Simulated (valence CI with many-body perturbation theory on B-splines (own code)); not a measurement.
Ac LVIII: one-electron terms

Computed by relativistic CI+MBPT: four valence electrons over a frozen Dirac-Fock core [Ar] 3d10, a basis of 11 s, 11 p, 10 d, 8 f, 5 g, 2 h functions for each j, with the one-electron correlation potential Σ1, the two-electron term Σ2, the three-electron term Σ3, Breit, model QED; selected CI, second order for the rest, scaled by the run's own slope (own B-spline code, finite nucleus).

The last digits are not significant, and no measured levels were compared; by estimate large intervals hold to a few tenths of a per cent, small ones and those within an open d or f shell to about a per cent. Among the levels kept, up to 450 cm⁻¹ of a level comes from second order outside the variational space, and about a tenth of that is noise between levels of different J, which matters for small intervals.

These are the spectroscopic orbitals of the CI (the correlating ones are not listed), shaped by the core and the other valence electrons. h is the expectation value of the core's Dirac-Fock operator, without the valence repulsion; Σ1 is computed up to l = 3 at one energy for each symmetry, that of its lowest orbital but kept below the first core excitation, so for empty shells it is not the orbital's own correlation shift; Breit and QED include the response of the core.

| Orbital | h (hartree) | Σ1 (cm⁻¹) | Breit (cm⁻¹) | QED (cm⁻¹) | ⟨r⟩ (bohr) |
| --- | --- | --- | --- | --- | --- |
| 4s1/2 | -153.64 | -16334 | 32041 | 24439 | 0.3028 |
| 5s1/2 | -92.532 | -6017 | 14450 | 11352 | 0.5045 |
| 6s1/2 | -61.826 | -2944 | 7570 | 6104 | 0.7595 |
| 7s1/2 | -44.219 | -1686 | 4517 | 3668 | 1.065 |
| 8s1/2 | -33.189 | -1062 | 2913 | 2375 | 1.423 |
| 9s1/2 | -25.824 | -714 | 1988 | 1626 | 1.832 |
| 4p1/2 | -148.56 | -17757 | 50117 | 2710 | 0.2976 |
| 5p1/2 | -90.034 | -6582 | 22834 | 1274 | 0.5040 |
| 6p1/2 | -60.433 | -3268 | 12110 | 698 | 0.7621 |
| 7p1/2 | -43.366 | -1886 | 7286 | 424 | 1.072 |
| 8p1/2 | -32.629 | -1194 | 4724 | 276 | 1.433 |
| 9p1/2 | -25.438 | -806 | 3237 | 190 | 1.846 |
| 4p3/2 | -138.54 | -14177 | 26765 | 4129 | 0.3209 |
| 5p3/2 | -85.271 | -5664 | 12446 | 1962 | 0.5336 |
| 6p3/2 | -57.798 | -2906 | 7604 | 1086 | 0.7980 |
| 7p3/2 | -41.756 | -1708 | 4623 | 664 | 1.114 |
| 8p3/2 | -31.575 | -1094 | 3020 | 435 | 1.482 |
| 9p3/2 | -24.711 | -745 | 2081 | 300 | 1.901 |
| 4d3/2 | -131.07 | -16928 | 22566 | -915 | 0.3064 |
| 5d3/2 | -81.664 | -6540 | 10619 | -394 | 0.5255 |
| 6d3/2 | -55.788 | -3337 | 5850 | -208 | 0.7957 |
| 7d3/2 | -40.523 | -1958 | 3573 | -124 | 1.117 |
| 8d3/2 | -30.764 | -1254 | 2343 | -79.9 | 1.491 |
| 4d5/2 | -128.97 | -15528 | 14444 | 138 | 0.3125 |
| 5d5/2 | -80.637 | -6002 | 6527 | 106 | 0.5331 |
| 6d5/2 | -55.208 | -3065 | 3617 | 70.3 | 0.8047 |
| 7d5/2 | -40.163 | -1800 | 2189 | 47.1 | 1.128 |
| 8d5/2 | -30.526 | -1154 | 1428 | 32.7 | 1.503 |
| 4f5/2 | -121.16 | -16076 | 10099 | -764 | 0.2800 |
| 5f5/2 | -77.128 | -5257 | 4278 | -361 | 0.5079 |
| 6f5/2 | -53.295 | -2631 | 2238 | -201 | 0.7855 |
| 7f5/2 | -38.999 | -1549 | 1335 | -124 | 1.115 |
| 4f7/2 | -120.53 | -15031 | 4692 | -317 | 0.2826 |
| 5f7/2 | -76.781 | -4941 | 2043 | -135 | 0.5110 |
| 6f7/2 | -53.09 | -2488 | 1107 | -71.6 | 0.7892 |
| 7f7/2 | -38.869 | -1471 | 670 | -43.0 | 1.119 |
| 5g7/2 | -74.865 |  | 539 | -97.0 | 0.4614 |
| 6g7/2 | -52.021 |  | 432 | -65.8 | 0.7426 |
| 7g7/2 | -38.211 |  | 300 | -44.5 | 1.075 |
| 5g9/2 | -74.715 |  | 61.0 | 6.4 | 0.4629 |
| 6g9/2 | -51.932 |  | 51.1 | -5.1 | 0.7443 |
| 7g9/2 | -38.155 |  | 33.1 | -6.0 | 1.077 |
| 6h9/2 | -51.71 |  |  |  | 0.6673 |
| 6h11/2 | -51.653 |  |  |  | 0.6684 |

Among the shells of the start configuration 4s2 4p2, Σ1 is largest in size for 4p1/2, where it is 0.054 % of h.

Lowest root of each symmetry, sizes in configuration state functions:

```tsv
J	Parity	Roots	Reference	Variational	Second order	Change by selected CI (cm⁻¹)	Change by second order (cm⁻¹)
0	even	11	43	20515	50024	-6851	0
1	even	18	88	31998	211543	-5943	-31
2	even	28	127	31998	366257	-6536	-121
3	even	19	108	31996	431045	-8111	-149
4	even	13	91	31996	379134	-12871	-196
5	even	4	52	32000	313324	-6748	-35
0	odd	8	43	22680	67530	-5795	-2
1	odd	21	114	31995	280928	-6507	-63
2	odd	27	145	31988	372546	-5259	-139
3	odd	24	140	31996	473656	-10169	-227
4	odd	16	113	31994	454286	-8693	-194
5	odd	7	76	32000	354397	-12424	-152
6	odd	2	41	26108	236251	-11553	-27
```

The calculation behind this needed 2.3 min of wall time on one thread of Arm Neoverse V2. The host was shared with other jobs.
